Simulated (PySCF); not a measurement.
Someone meant to run SCAN/3-21G in PySCF on boron atom (B), doublet.

Input for PySCF:
```python
from pyscf import gto, scf, dft

mol = gto.M(
    atom='''
B     0.00000000    0.00000000    0.00000000
''',
    basis='3-21g',
    spin=1,
    verbose=4,
)

mf = dft.UKS(mol)
mf0 = mf
mf = mf0.density_fit(auxbasis='def2-universal-jkfit')
mf0.xc = 'scan'
mf.kernel()
```

Output, abridged:

```
PySCF version 2.14.0

[INPUT] verbose = 4
[INPUT] num. atoms = 1
[INPUT] num. electrons = 5
[INPUT] charge = 0
[INPUT] spin (= nelec alpha-beta = 2S) = 1
[INPUT] symmetry False subgroup None
[INPUT] Mole.unit = angstrom
[INPUT] Symbol           X                Y                Z      unit          X                Y                Z       unit  Magmom
[INPUT]  1 B      0.000000000000   0.000000000000   0.000000000000 AA    0.000000000000   0.000000000000   0.000000000000 Bohr   0.0

nuclear repulsion = 0
number of shells = 5
number of NR pGTOs = 15
number of NR cGTOs = 9
basis = 3-21g
ecp = {}

******** <class 'pyscf.df.df_jk.DFUKS'> ********
method = DFUKS
initial guess = minao
damping factor = 0
level_shift factor = 0
DIIS = <class 'pyscf.scf.diis.CDIIS'>
diis_start_cycle = 1
diis_space = 8
diis_damp = 0
SCF conv_tol = 1e-09
SCF conv_tol_grad = None
SCF max_cycles = 50
direct_scf = False
number electrons alpha = 3  beta = 2
XC library pyscf.dft.libxc version 7.1.2
    S. Lehtola, C. Steigemann, M. J. T. Oliveira, and M. A. L. Marques,  SoftwareX 7, 1–5 (2018)
XC functionals = LDA,VWN
    P. A. M. Dirac,  Math. Proc. Cambridge Philos. Soc. 26, 376 (1930)
    F. Bloch,  Z. Phys. 57, 545 (1929)
    S. H. Vosko, L. Wilk, and M. Nusair,  Can. J. Phys. 58, 1200 (1980)
radial grids:
    Treutler-Ahlrichs [JCP 102, 346 (1995); DOI:10.1063/1.469408] (M4) radial grids

becke partition: Becke, JCP 88, 2547 (1988); DOI:10.1063/1.454033
pruning grids: <function nwchem_prune>
grids dens level: 3
symmetrized grids: False
atomic radii adjust function: <function treutler_atomic_radii_adjust>
small_rho_cutoff = 0
Set gradient conv threshold to 3.16228e-05
tot grids = 14048
init E= -24.1719469335774

cycle= 1 E= -24.2068675393604  delta_E= -0.0349  |g|= 0.0433  |ddm|= 0.661
cycle= 2 E= -24.2085702055045  delta_E= -0.0017  |g|= 0.0174  |ddm|= 0.131
cycle= 3 E= -24.2088459139309  delta_E= -0.000276  |g|= 0.000574  |ddm|= 0.0373
cycle= 4 E= -24.208846378066  delta_E= -4.64e-07  |g|= 5.02e-06  |ddm|= 0.00194
cycle= 5 E= -24.2088463780937  delta_E= -2.77e-11  |g|= 1.84e-07  |ddm|= 1.53e-05
Extra cycle  E= -24.2088463780938  delta_E= -3.91e-14  |g|= 6.95e-08  |ddm|= 1.07e-06
converged SCF energy = -24.2088463780938  <S^2> = 0.75022288  2S+1 = 2.0002229
```

Question: Diagnose this run.

Answer: xc was set on the first object after density_fit() had made a second one. The run ends without an error, but with the wrong result: -24.20885 Eh against -24.49599 Eh for the correct input (180.2 kcal/mol). Signs: functional in use LDA,VWN in place of scan. Mend: set xc ahead of density_fit(), or drop density fitting, as the correct input compared here does:
```diff
 mf = dft.UKS(mol)
-mf0 = mf
-mf = mf0.density_fit(auxbasis='def2-universal-jkfit')
-mf0.xc = 'scan'
+mf.xc = 'scan'
 mf.kernel()
```
